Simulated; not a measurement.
Total energies of Cu(NCMe)F (C2H3CuFN) from the program at r2SCAN-D4/def2-TZVPD, gas phase (1 Eh = 27.2114 eV = 2625.5 kJ/mol). The reference geometry is relaxed at PBE-D4/def2-SVP.

```xyz
8

Cu    2.582   -0.839   -0.257
N     0.889   -0.290   -0.087
C    -0.223    0.072    0.023
C    -1.596    0.518    0.159
H    -2.155    0.347   -0.784
H    -1.630    1.601    0.395
H    -2.105   -0.035    0.974
F     4.237   -1.374   -0.423
```

```csv
state,geometry,energy (Eh)
charge 0 singlet,reference,-1873.15574
charge -1 doublet,reference,-1873.14347
free Cu atom (doublet),–,-1640.46810
free N atom (quartet),–,-54.58108
free C atom (triplet),–,-37.83299
free H atom (doublet),–,-0.49993
free F atom (doublet),–,-99.72844
```

(1) Work out the vertical electron affinity, to the doublet.

(2) What is the binding energy per atom against free atoms?

(1) E(charge 0 singlet) − E(charge -1 doublet) = -1873.15574 − (-1873.14347) = -0.01227 Eh = -0.33 eV; negative, so the extra electron isn't bound.

(2) Atoms: 1 × (-1640.46810) + 1 × (-54.58108) + 2 × (-37.83299) + 3 × (-0.49993) + 1 × (-99.72844) = -1871.94339 Eh. Binding: -1871.94339 − (-1873.15574) = 1.21235 Eh = 32.99 eV, or 4.12 eV for each of 8 atoms (no zero-point energy, no counterpoise term).

At r2SCAN-D4/def2-TZVPD the highest occupied level of the charge -1 doublet lies above zero (up to 1.76 eV). By energy differences it is unbound by 0.33 eV (vertical, to the charge 0 singlet, at r2SCAN-D4/def2-TZVPD) and held by the finite basis.

Cost: of two timed runs behind this (r2SCAN-D4/def2-TZVPD single point; inputs of 8 atoms), the shorter took 4 s of wall time and the longer 28 s, on 4 threads of Arm Neoverse V2. Launch command: `dft run in.yaml --threads 4 --pin off --events-out ev --progress --plain --max-ram 3916MiB`. The hosts were shared, and the program was a development build.
